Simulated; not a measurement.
Initial-state core-level shifts of neutral moscovium when its valence configuration changes from [Rn] 5f14 6d10 7s2 7p3. Method: Dirac Kohn-Sham, PBE, spin-unpolarised, spherical densities, point nucleus; open shells fill j = l - 1/2 first; computed with a radial shooting solver on a logarithmic mesh with Libxc functionals. Shifts are changes of the shell-averaged eigenvalues in eV (positive: less bound).

valence,2s,4d,4f,6p
5f14 6d10 7p5,-5.553,-5.552,-5.553,-5.412
5f14 6d9 7s2 7p4,-5.047,-5.000,-5.000,-4.542
5f14 6d9.5 7s2 7p3.5,-2.536,-2.515,-2.515,-2.297
5f13.5 6d10 7s2 7p3.5,-7.474,-7.721,-7.807,-3.923
5f14 6d8 7s2 7p5,-10.037,-9.926,-9.926,-8.924
5f13 6d10 7s2 7p4,-15.016,-15.501,-15.677,-7.825
5f14 6d10 7s1 7p4,-2.877,-2.877,-2.878,-2.815
5f12 6d10 7s2 7p5,-30.326,-31.260,-31.624,-15.593
5f13 6d9 7s2 7p5,-20.107,-20.522,-20.699,-12.282

Time and hardware: 10 timed runs behind this needed 0.23 to 0.24 s of wall time each (median 0.24 s), on one thread (processor not recorded).
